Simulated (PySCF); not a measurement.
C6H13GeNO.
SMILES with atom numbers: `[O:1]=[CH:2][NH:3][GeH:4]1[CH2:5][CH2:6][CH2:7][CH2:8][CH2:9]1` (hydrogens: H10 on C2; H11 on N3; H12 on Ge4; H13, H14 on C5; H15, H16 on C6; H17, H18 on C7; H19, H20 on C8; H21, H22 on C9)

All values: PBE0/pcSseg-1 (PySCF, non-relativistic), on one gas-phase PBE0-D3(BJ)/def2-SVP geometry that isn't relaxed in the solvent. The solvent is an IEF-PCM continuum (van der Waals radii × 1.2). Specific hydrogen bonds and non-electrostatic terms are outside this model. Spin–orbit coupling is left out although an atom past zinc is present.

Gas phase at PBE0/pcSseg-1: HOMO -7.36 eV, LUMO 0.61 eV, dipole 3.83 D.

What does the continuum do to the energy, the frontier levels and the dipole at PBE0/pcSseg-1 in chloroform and acetonitrile?

```csv
solvent,ε,E(solvent) − E(gas) (kJ/mol),polarisation term (kJ/mol),distortion of the solute (kJ/mol),HOMO (eV),LUMO (eV),dipole (D)
chloroform,4.711,-21.67,-25.14,3.47,-7.39,0.56,4.74
acetonitrile,35.69,-30.59,-37.83,7.24,-7.38,0.53,5.15
```

The first energy column is the sum of the next two and covers electrostatics alone. From chloroform to acetonitrile the lowering changes by a factor 1.41, Onsager's factor (ε − 1)/(2ε + 1) by 1.35 and ε itself by 7.6.

Which radius a makes the point-dipole formula ΔE = −[(ε − 1)/(2ε + 1)]·μ²/a³ give the value in acetonitrile, with the gas-phase dipole?

μ = 1.506 au and |ΔE| = 0.01165 Eh give a = 2.40 Å; the farthest nucleus lies 4.00 Å from the centroid of the nuclei, so such a sphere wouldn't even hold the nuclei. The formula assumes a rigid point dipole at the centre of a sphere.

Which Hirshfeld charges (PBE0/pcSseg-1) respond most in acetonitrile (means over atoms taken as equivalent)?

```json
{"atoms": "O1", "environment": "amide oxygen", "gas (e)": "-0.284", "solvent (e)": "-0.336", "change": "-0.052"}
{"atoms": "H11", "environment": "amide N–H hydrogen", "gas (e)": "+0.124", "solvent (e)": "+0.144", "change": "+0.020"}
{"atoms": "H10", "environment": "formyl hydrogen", "gas (e)": "+0.042", "solvent (e)": "+0.057", "change": "+0.015"}
{"atoms": "N3", "environment": "amide nitrogen", "gas (e)": "-0.208", "solvent (e)": "-0.197", "change": "+0.011"}
{"atoms": "H12", "environment": "Ge–H hydrogen", "gas (e)": "-0.066", "solvent (e)": "-0.072", "change": "-0.006"}
{"atoms": "H13/H21", "environment": "methylene hydrogen", "gas (e)": "+0.035", "solvent (e)": "+0.039", "change": "+0.004"}
{"atoms": "Ge4", "environment": "germanium bonded to 2 C, N and H", "gas (e)": "+0.421", "solvent (e)": "+0.418", "change": "-0.003"}
{"atoms": "H15/H19", "environment": "methylene hydrogen", "gas (e)": "+0.031", "solvent (e)": "+0.033", "change": "+0.002"}
```

Which Mayer bond orders change most in acetonitrile?

```csv
bond,length (Å),gas,solvent,change
O1–C2,1.213,1.868,1.809,-0.059
C2–N3,1.353,1.199,1.250,+0.051
C9–Ge4,1.954,0.964,0.980,+0.016
N3–H11,1.014,0.920,0.908,-0.012
C5–H14,1.100,0.928,0.932,+0.004
C9–H21,1.104,0.933,0.929,-0.004
C9–H22,1.102,0.939,0.935,-0.004
N3–Ge4,1.881,0.651,0.654,+0.003
```

How do the nuclear quadrupole coupling constants eQVzz/h respond in acetonitrile?

```csv
nucleus,Q (barn),gas (MHz),solvent (MHz),η gas,η solvent
17O at O1,-0.0256,9.36,9.05,0.04,0.07
14N at N3,0.02044,-3.49,-3.11,0.37,0.35
73Ge at Ge4,-0.196,-70.92,-70.97,0.15,0.12
```

Cost: 3 timed runs behind this (PBE0/pcSseg-1 NMR shielding; inputs of 22 atoms) took 63 to 67 s of wall time each, on one thread of Arm Neoverse V1. The hosts were shared, so the times are rough.
